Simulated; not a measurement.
Question: The mean radii <r> (bohr) of the occupied orbitals of an atom or ion are listed with their occupations. All-electron calculation, Dirac Kohn-Sham, PBE, spin-unpolarised, spherical densities, point nucleus. Program: a radial shooting solver on a logarithmic mesh with Libxc functionals.

orbital  occ.      <r>
1s1/2       2  0.01119
2s1/2       2  0.04609
2p1/2       2  0.03659
2p3/2       4  0.04864
3s1/2       2   0.1211
3p1/2       2   0.1129
3p3/2       4   0.1344
3d3/2       4   0.1151
3d5/2       6   0.1211
4s1/2       2   0.2607
4p1/2       2   0.2574
4p3/2       4   0.2977
4d3/2       4   0.2903
4d5/2       6   0.3016
4f5/2       6   0.2826
4f7/2       8   0.2879
5s1/2       2   0.5245
5p1/2       2   0.5383
5p3/2       4   0.6208
5d3/2       4   0.6696
5d5/2       6   0.6962
6s1/2       2    1.109
6p1/2       2    1.201
6p3/2       4    1.408
5f5/2       6   0.8765
5f7/2       6   0.8971

Name the element and its charge. Open shells, if any, fill j = l - 1/2 first.

Answer: Z = 104, rutherfordium, charge +6: Rf6+ in [Rn] 5f12. The 1s radius gives Z: for a bare nucleus <r> = (2 gamma + 1)/(2Z) with gamma = sqrt(1 - (Z/c)^2), 0.01107 bohr for Z = 104, and screening makes it slightly larger (0.01119 here). The occupations add up to 98, and the charge is Z minus that.

Run time: the run behind this took 0.2 s of wall time on one thread (processor not recorded).
